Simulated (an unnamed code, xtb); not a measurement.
One start relaxed at several levels (xtb for GFN2-xTB, else the unnamed code in def2-SVP; the unnamed code runs restricted): [Cl6HOSi2]+ (intended: SMILES Cl[Si](Cl)(Cl)[OH+][Si](Cl)(Cl)Cl), torsions set: Cl1-Si2-O5-Si6 = 90 deg, Si2-O5-Si6-Cl7 = -60 deg.

```xyz
10

Cl    -1.6415     0.3303    -2.3209
Si    -1.3957     0.8965    -0.4420
Cl    -0.2389     2.4764    -0.1440
Cl    -2.9747     0.7268     0.7200
O     -0.2953    -0.4473     0.2095
Si     1.5491    -0.6819     0.3126
Cl     2.0805    -0.6115    -1.5860
Cl     1.7110    -2.4298     1.2094
Cl     1.9943     0.9083     1.4130
H     -0.7888    -1.1677     0.6286
```
Charge +1, spin multiplicity 1.

PBE started from a stationary point reached with GFN2-xTB; PBE0 started from a stationary point reached with GFN2-xTB. Bonds are judged by distance (1.2 times the sum of covalent radii, 1.32 for bridging hydrogen, 1.5 where pieces are held stiffly; atoms across a flat four-ring of two O, N, S or halogen bridges, and doubly bridged s-block atoms, are not joined).

| level | first stationary point | lowering from it (kcal/mol) | final structure | point group | Cl–Si bonds (Å) | O–Si bonds (Å) | O–H bonds (Å) | lowest mode (cm⁻¹) | rough cost (core-s, shared machine) |
|---|---|---|---|---|---|---|---|---|---|
| GFN2-xTB | very flat minimum (lowest mode 13 cm⁻¹; its symmetry is not resolved) | 0.0 | same bonds | C2 | 1.971 to 1.982 | 1.855 | 0.969 | 13 | - |
| PBE | very flat minimum (lowest mode 18 cm⁻¹; its symmetry is not resolved) | 0.0 | same bonds | C2 | 2.015 to 2.023 | 1.832 | 0.989 | 18 | 300 (from a pre-relaxed start) |
| PBE0 | minimum | 0.0 | same bonds | C2 | 1.999 to 2.006 | 1.811 | 0.979 | 21 | 600 (from a pre-relaxed start) |
